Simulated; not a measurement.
**Worked example: CBrF3 + CH3Na → C2H3F3 + NaBr**

Species: CBrF3 (bromofluoroform) `FC(F)(F)Br`, singlet; CH3Na `[CH3][Na]`, singlet; C2H3F3 (1,1,1-trifluoroethane) `CC(F)(F)F`, singlet; NaBr, singlet. The partners trade Br for CH3: C–Br and Na–CH3 bonds give way to C–CH3 and Na–Br.

Shapes, held fixed at every level: PBE0-D4/def2-TZVP. Programs: an electronic-structure code. The zero-point and thermal change to 298 K, harmonic and unscaled (PBE0-D4/def2-TZVP), is +13.7 kJ/mol.

At CCSD(T)/def2-TZVPP; 1 Eh = 2625.50 kJ/mol:

```
species   energy (Eh)
  CBrF3  -2909.963939
  CH3Na   -201.835698
 C2H3F3   -377.118282
   NaBr  -2734.820623
```

Question: Work out ΔH(298 K) of the reaction at this level.

Answer: 
1. Products less reactants: (-377.118282) + (-2734.820623) − [(-2909.963939) + (-201.835698)] = -0.139268 Eh = -365.6 kJ/mol.
2. With the thermal change: -365.6 + (+13.7) = -351.9 kJ/mol.

Other levels give -386.8 (CCSD/def2-SVP) to -321.4 kJ/mol (SPW92/def2-TZVPP). No measured value is set beside it here. Relativity is left out for Br. Outer-core shells of Br, Na are correlated in most correlated rows, in sets that cover them unevenly. The median of the other levels is -369.4 kJ/mol.

Run times: 28 timed runs behind this (inputs of 2 to 8 atoms) needed 0.36 to 60 s of wall time each (median 2.3 s), on 2 to 4 threads of AMD EPYC 7R13 or Arm Neoverse V2 (where recorded). Some hosts were shared, and the program was a development build.
